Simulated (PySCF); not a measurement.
Spectrum to structure. Method: TDDFT CAM-B3LYP/def2-SVPD, vertical, gas phase, core orbitals frozen in the response in PySCF 2.14.0, density-fitted response routines. Geometries: GFN2-xTB, one conformer each.

| state | E (eV) | λ (nm) | f |
| --- | --- | --- | --- |
| S1 | 5.06 | 245.1 | 0.019 |
| S2 | 5.62 | 220.5 | 0.020 |
| S3 | 6.13 | 202.4 | 0.023 |
| S4 | 6.25 | 198.2 | 0.015 |
| S5 | 6.30 | 196.6 | 0.054 |
| S6 | 6.42 | 193.0 | 0.075 |
| S7 | 6.74 | 184.1 | 0.190 |
| S8 | 6.77 | 183.2 | 0.042 |

Orbital energies (eV): HOMO-3 -10.27, HOMO-2 -9.42, HOMO-1 -8.83, HOMO -7.82, LUMO 0.50, LUMO+1 0.83, LUMO+2 0.94.

Question: Which structure fits? All have the formula C2H11PSSi2.
A. `[SiH2](SCC)P[SiH3]`
B. `C[C@@H]([SiH3])S[SiH2]P`
C. `CC[SiH2]S[SiH2]P`
D. `CS[Si@](C)([SiH3])P`

Answer: D. Its S1, at 5.06 eV, is the lowest among the candidates; the nearest of the others has S1 at 5.39 eV. S1 is HOMO→LUMO (84%). Löwdin shares by element: HOMO sulfur 57%, silicon 10% or more, carbon 8% or more, phosphorus 8% (atoms not listed hold the other 17%); LUMO silicon 36%, sulfur 20%, phosphorus 14% (atoms not listed hold the other 30%). At the same level the other candidates give, for their lowest levels:
- `C[C@@H]([SiH3])S[SiH2]P`: 5.39 eV (f 0.007); 5.88 eV (f 0.012); 6.41 eV (f 0.001); 6.50 eV (f 0.006); 6.68 eV (f 0.080); T1 5.00 eV; HOMO -8.15, LUMO 0.67 eV
- `CCS[SiH2]P[SiH3]`: 5.60 eV (f 0.003); 5.99 eV (f 0.008); 6.16 eV (f 0.024); 6.33 eV (f 0.044); 6.50 eV (f 0.072); T1 5.26 eV; HOMO -8.14, LUMO 0.74 eV
- `CC[SiH2]S[SiH2]P`: 5.98 eV (f 0.011); 6.11 eV (f 0.004); 6.41 eV (f 0.019); 6.62 eV (f 0.005); 6.71 eV (f 0.007); T1 5.61 eV; HOMO -8.31, LUMO 0.83 eV

The values belong to the conformer `[CH3:1][S:2][Si@:3]([CH3:4])([SiH3:5])[PH2:6]`: C1–S2–Si3–C4 -154°, H–P6–Si3–S2 -174°, H–P6–Si3–S2 94°.
Triplets come from the Tamm–Dancoff approximation.

Without π bonds the low states are Rydberg-like; a valence basis with one diffuse set may place them up to an eV too high.

Time and hardware: 4 timed runs behind this (TDDFT CAM-B3LYP/def2-SVPD; inputs of 17 atoms) took 78 s to 1.7 min of wall time each, on one thread of Arm Neoverse N1 or Arm Neoverse V1. The hosts were shared, so the times are rough.
